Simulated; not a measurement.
The numbers below are computed, except where a source is named.
Exchange energies: the exact (Fock) value of the Kohn-Sham orbitals and density-functional approximations, as 100 (|E| - |E exact|)/|E exact|, negative where the magnitude is too small. Species: Rb [Kr] 5s1; Ra+ [Rn] 7s1; N3+ [He] 2s2; No2+ [Rn] 5f14; N [He] 2s2 2p3. Level of theory: non-relativistic Kohn-Sham, PBE, spin-polarised, spherical densities, point nucleus (a radial shooting solver on a logarithmic mesh with Libxc functionals). Every spin shell is full or empty, so the densities are truly spherical. Functionals are evaluated on that one density, not self-consistently.

functional             Rb       Ra+       N3+      No2+         N
exact (hartree)  -97.8067  -401.218  -5.12570  -511.509  -6.57138
LDA                 -5.47     -3.69    -12.75     -3.36    -10.54
revPBE              -0.24     -0.30     +0.27     -0.23     +0.22
PW86                +0.02     -0.46     +0.75     -0.43     +0.81
EV93                -0.05     -0.58     +4.58     -0.53     +3.22
TPSS                -0.12     -0.49     +0.52     -0.45     +0.51
revTPSS             -0.82     -0.94     +0.31     -0.85     +0.10
SCAN                +0.25     0.00     -0.34     +0.02     +0.16
r2SCAN              -0.03     -0.24     -0.42     -0.21     +0.04
MVS                 +0.04     +0.03     -0.59     +0.06     -0.12

Timing: 5 timed runs behind this needed 0.09 to 0.37 s of wall time each (median 0.22 s), on one thread (processor not recorded).
